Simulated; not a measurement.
`CO[SiH2]OC` + `O[SiH](O)F` → `CO[SiH2]O[SiH](O)F` + CH₃OH  (ligand exchange at the Si–O bond)

Gas-phase electronic energies from the program, PBE0-D4/def2-TZVP geometries. CCSD(T)/CBS adds triple-zeta CCSD(T) − MP2 to the extrapolated MP2 energy (def2 sets, frozen cores). This one scheme is used for every species. One conformer a species, not always the lowest.

```tsv
level	ΔE (kcal/mol)
MP2/def2-TZVPP	-4.3
CCSD(T)/def2-TZVPP	-4.6
HF/CBS(def2)	-5.0
MP2/CBS(def2)	-4.5
```

Question: What does CCSD(T)/CBS give? (Estimate.)

Answer: The calculation gave: -4.9 kcal/mol. The listed levels differ from it by 0.6, 0.3, -0.1, 0.4 kcal/mol.

Largest T1 diagnostic among the species: 0.012.

From PBE to PBE0 (25 % exact exchange), in def2-TZVPP and without D4, ΔE moves by −0.8 kcal/mol. The D4 term adds −1.1 kcal/mol with B3LYP and −0.6 kcal/mol with PBE0; it sums over pairs of atoms, weighted by their polarisabilities, and B3LYP, whose exchange is more repulsive, gets the larger term.

B3LYP here is the variant with VWN-RPA as its local correlation; programs differ in this.

CCSD(T)/CBS has its own doubt, a few kJ/mol and more with outer-core shells, so smaller differences from it don't rank the levels.

Wall-clock times of runs on species here: PBE0-D4/def2-TZVP vibrational analysis (3 runs), 29 s to 3.4 min each. They ran on 2 to 4 threads of Intel Xeon Platinum 8259CL (where recorded). Some shared hosts; development build.
